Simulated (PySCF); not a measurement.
Species: C10H10FN.
Numbering: `[CH2:1]=[CH:2][CH2:3]/[CH:4]=[C:5]1\[CH2:6][C@@H:7]([C:8]#[N:9])\[C:10]1=[CH:11]/[F:12]` (hydrogens: H13, H14 on C1; H15 on C2; H16, H17 on C3; H18 on C4; H19, H20 on C6; H21 on C7; H22 on C11)

Method: PBE0-D3(BJ)/def2-SVP geometry optimisation, gas phase in PySCF.

Task: Give the optimised bond lengths and angles.

Result: 
```csv
bond,length (Å)
C1=C2,1.333
C2–C3,1.502
C3–C4,1.498
C4=C5,1.339
C5–C6,1.520
C6–C7,1.566
C7–C8,1.454
C8≡N9,1.157
C7–C10,1.524
C10=C11,1.333
C11–F12,1.326
C5–C10,1.467
C1–H13,1.095
C1–H14,1.093
C2–H15,1.097
C3–H16,1.104
C3–H17,1.104
C4–H18,1.096
C6–H19,1.100
C6–H20,1.100
C7–H21,1.102
C11–H22,1.093
```

A selection of angles:
```csv
angle,degrees
C1–C2–C3,125.0
C2–C3–C4,112.2
C3–C4–C5,124.4
C4–C5–C6,133.3
C4–C5–C10,135.2
C6–C5–C10,91.5
C5–C6–C7,88.5
C6–C7–C8,116.7
C6–C7–C10,87.6
C8–C7–C10,117.2
C7–C8–N9,178.9
C7–C10–C11,131.4
C5–C10–C7,92.1
C5–C10–C11,136.4
C10–C11–F12,121.4
```

Dihedral angles: C1–C2–C3–C4 119° (anticlinal); C2–C3–C4–C5 117° (anticlinal); C3–C4–C5–C6 0° (synperiplanar); C4–C5–C6–C7 -175° (antiperiplanar); C5–C6–C7–C8 -124° (anticlinal); C6–C7–C10–C11 -174° (antiperiplanar); C7–C10–C11–F12 -1° (synperiplanar); C4–C5–C10–C7 175° (antiperiplanar).

The 4-membered ring C5–C6–C7–C10 has internal angles of 87.6° to 92.1° (sum 360°, against 360° for a flat polygon); it is almost planar, 0.03 Å rms from its mean plane, widest ring torsion 4°. Of the pairs four or more bonds apart, C6···H16 is among the closest relative to their van der Waals radii: 2.77 Å, 96 % of the sum of Bondi's values. The C–C distances run from 1.333 Å (C10=C11, drawn double) to 1.566 Å (C6–C7, drawn single), a spread of 0.233 Å.

Point group: C1 (no symmetry element, even within 0.4 Å). Stationary, but not proved a minimum. The numbers are those of one conformer.

The run took about 8 min of CPU time (one thread, shared machine). This is the geometry optimisation.
